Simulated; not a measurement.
Total energies of GaEt2H (C₄H₁₁Ga) from the program at PBE0-D4/def2-TZVPD, gas phase (1 Eh = 27.2114 eV = 2625.5 kJ/mol). The reference geometry is relaxed at PBE-D4/def2-SVP.

| state | geometry | energy (Eh) |
| --- | --- | --- |
| charge 0 singlet | reference | -2083.49636 |
| charge -1 doublet | reference | -2083.48246 |
| free Ga atom (doublet) | – | -1924.55229 |
| free C atom (triplet) | – | -37.80543 |
| free H atom (doublet) | – | -0.50104 |

**Question.** Work out the vertical electron affinity, to the doublet.

**Answer.** E(charge 0 singlet) − E(charge -1 doublet) = -2083.49636 − (-2083.48246) = -0.01390 Eh = -0.38 eV; negative, so the extra electron isn't bound.

**Question.** What is the binding energy per atom against free atoms?

**Answer.** Atoms: 1 × (-1924.55229) + 4 × (-37.80543) + 11 × (-0.50104) = -2081.28545 Eh. Binding: -2081.28545 − (-2083.49636) = 2.21091 Eh = 60.16 eV, or 3.76 eV for each of 16 atoms (no zero-point energy, no counterpoise term).

At PBE0-D4/def2-TZVPD the highest occupied level of the charge -1 doublet lies above zero (up to 1.94 eV). By energy differences it is unbound by 0.38 eV (vertical, against the charge 0 singlet, at PBE0-D4/def2-TZVPD) and held by the finite basis.

Time and hardware: of two timed runs behind this (PBE0-D4/def2-TZVPD single point; inputs of 16 atoms), the shorter needed 2.1 s of wall time and the longer 6 s, on one NVIDIA H100 GPU, with 2 threads of AMD EPYC 7R13. The hosts and some GPUs were shared, so the times are rough. The program was a development build.
